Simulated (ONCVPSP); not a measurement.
Lr: excitation energies, all-electron against ONCV

```
Element                 : lawrencium (Lr)
Generator               : ONCVPSP 4.0.1
Type                    : optimised norm-conserving Vanderbilt (ONCV)
Functional              : LDA (Perdew-Wang 92)
Relativity              : scalar-relativistic
Frozen core             : [Xe] 4f14 5d10 5f14
Valence charge          : 11
Reference configuration : 6s2 6p6 6d1 7s0.5 (charge +1.5)
Partial waves           : 6s+7s: rc 1.65 bohr, ncon 4, nbas 9, qcut 6.5 1/bohr, 3 projectors, debl 1 Ha; 6p: rc 2.05 bohr, ncon 4, nbas 8, qcut 7.7 1/bohr, 2 projectors, debl 0.8 Ha; 6d: rc 2.90 bohr, ncon 3, nbas 7, qcut 4.6 1/bohr, 2 projectors, debl 1.4 Ha
Local potential         : polynomial inside 1.20 bohr (lpopt 5, dvloc0 0 Ha)
Core correction         : Teter function, fcfact 5, rcfact 1.3
```

In the p channel the program set the typed energies aside and used -1.502, 0.250 Ha.

Energies are relative to the spin-unpolarised reference configuration 6s2 6p6 6d1 7s0.5; without spin polarisation the order of configurations can differ from experiment.

| valence configuration | charge | ΔE all-electron (eV) | error AE − PS (meV) |
| --- | --- | --- | --- |
| 6s2 6p6 6d1 7s1 | +1 | -6.440 | +7.1 |
| 6s2 6p6 6d1 7s0 | +2 | 8.083 | +0.6 |
| 6s2 6p6 6d1 7s0 7p1 | +1 | -0.885 | +5.2 |

(1) What are ΔE and the potential's error for 6s2 6p6 6d1 7s2?

Note: no bound ghost flagged; GHOST(+) flagged for s at 25.4 eV, p at 96.8 eV, d at 232.8 eV.

Answers

(1) ΔE = -14.681 eV all-electron; the error (AE − PS) is +28 meV.

Cost: the ONCVPSP run behind this took 9 s of wall time on one thread (processor not recorded).
